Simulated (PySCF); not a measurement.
## Rn³⁺ (radon, charge +3): M06 calculation

Configuration: [Xe] 4f14 5d10 6s2 6p3, high-spin 4S determinant. Calculation: PySCF 2.14, in x2c-TZVPPall with one added diffuse shell each of s, p, d, f type (12s8p7d4f, 99 functions); scalar relativity by spin-free X2C-1e.

```json
{
 "Total energy": "-23560.58 hartree",
 "One-electron energy": "-32036.16 hartree",
 "Hartree (Coulomb) energy": "8904.92 hartree",
 "Exchange-correlation energy": "-429.34 hartree",
 "⟨S²⟩": "3.7502",
 "⟨L²⟩": "0.000",
 "Sum of ⟨r⟩": "43.49 bohr",
 "Sum of ⟨r²⟩": "48.61 bohr²",
 "Langevin diamagnetic susceptibility": "-38.5 ×10⁻⁶ cm³/mol"
}
```

```json
{"shell": "1s α", "electrons": "1", "mean orbital energy (eV)": "-98426.5", "rms radius, mean of both spins (bohr)": "0.0169"}
{"shell": "1s β", "electrons": "1", "mean orbital energy (eV)": "-98426.4", "rms radius, mean of both spins (bohr)": "0.0169"}
{"shell": "2s α", "electrons": "1", "mean orbital energy (eV)": "-18002.9", "rms radius, mean of both spins (bohr)": "0.0683"}
{"shell": "2s β", "electrons": "1", "mean orbital energy (eV)": "-18002.8", "rms radius, mean of both spins (bohr)": "0.0683"}
{"shell": "2p α", "electrons": "3", "mean orbital energy (eV)": "-15360.7", "rms radius, mean of both spins (bohr)": "0.0635"}
{"shell": "2p β", "electrons": "3", "mean orbital energy (eV)": "-15360.6", "rms radius, mean of both spins (bohr)": "0.0635"}
{"shell": "3s α", "electrons": "1", "mean orbital energy (eV)": "-4464.4", "rms radius, mean of both spins (bohr)": "0.174"}
{"shell": "3s β", "electrons": "1", "mean orbital energy (eV)": "-4464.4", "rms radius, mean of both spins (bohr)": "0.174"}
{"shell": "3p α", "electrons": "3", "mean orbital energy (eV)": "-3709.4", "rms radius, mean of both spins (bohr)": "0.178"}
{"shell": "3p β", "electrons": "3", "mean orbital energy (eV)": "-3709.3", "rms radius, mean of both spins (bohr)": "0.178"}
{"shell": "3d α", "electrons": "5", "mean orbital energy (eV)": "-2943.9", "rms radius, mean of both spins (bohr)": "0.163"}
{"shell": "3d β", "electrons": "5", "mean orbital energy (eV)": "-2943.8", "rms radius, mean of both spins (bohr)": "0.163"}
{"shell": "4s α", "electrons": "1", "mean orbital energy (eV)": "-1101.2", "rms radius, mean of both spins (bohr)": "0.379"}
{"shell": "4s β", "electrons": "1", "mean orbital energy (eV)": "-1101.1", "rms radius, mean of both spins (bohr)": "0.379"}
{"shell": "4p α", "electrons": "3", "mean orbital energy (eV)": "-851.20", "rms radius, mean of both spins (bohr)": "0.405"}
{"shell": "4p β", "electrons": "3", "mean orbital energy (eV)": "-851.07", "rms radius, mean of both spins (bohr)": "0.405"}
{"shell": "4d α", "electrons": "5", "mean orbital energy (eV)": "-563.76", "rms radius, mean of both spins (bohr)": "0.427"}
{"shell": "4d β", "electrons": "5", "mean orbital energy (eV)": "-563.66", "rms radius, mean of both spins (bohr)": "0.427"}
{"shell": "4f α", "electrons": "7", "mean orbital energy (eV)": "-256.02", "rms radius, mean of both spins (bohr)": "0.442"}
{"shell": "4f β", "electrons": "7", "mean orbital energy (eV)": "-255.90", "rms radius, mean of both spins (bohr)": "0.442"}
{"shell": "5s α", "electrons": "1", "mean orbital energy (eV)": "-239.89", "rms radius, mean of both spins (bohr)": "0.818"}
{"shell": "5s β", "electrons": "1", "mean orbital energy (eV)": "-239.48", "rms radius, mean of both spins (bohr)": "0.818"}
{"shell": "5p α", "electrons": "3", "mean orbital energy (eV)": "-166.39", "rms radius, mean of both spins (bohr)": "0.920"}
{"shell": "5p β", "electrons": "3", "mean orbital energy (eV)": "-166.09", "rms radius, mean of both spins (bohr)": "0.920"}
{"shell": "5d α", "electrons": "5", "mean orbital energy (eV)": "-80.589", "rms radius, mean of both spins (bohr)": "1.14"}
{"shell": "5d β", "electrons": "5", "mean orbital energy (eV)": "-80.234", "rms radius, mean of both spins (bohr)": "1.14"}
{"shell": "6s α", "electrons": "1", "mean orbital energy (eV)": "-52.996", "rms radius, mean of both spins (bohr)": "1.90"}
{"shell": "6s β", "electrons": "1", "mean orbital energy (eV)": "-50.744", "rms radius, mean of both spins (bohr)": "1.90"}
{"shell": "6p α", "electrons": "3", "mean orbital energy (eV)": "-36.658", "rms radius, mean of both spins (bohr)": "2.28"}
```

Spin-orbit coupling, which splits the p, d and f shells strongly at this Z, is absent. Spin-orbit coupling is strong in this species (close to jj coupling), so the high-spin LS determinant is a model state, not a physical level.

Densities and radii are taken from the X2C orbitals without a picture-change correction, which distorts them close to the nucleus.
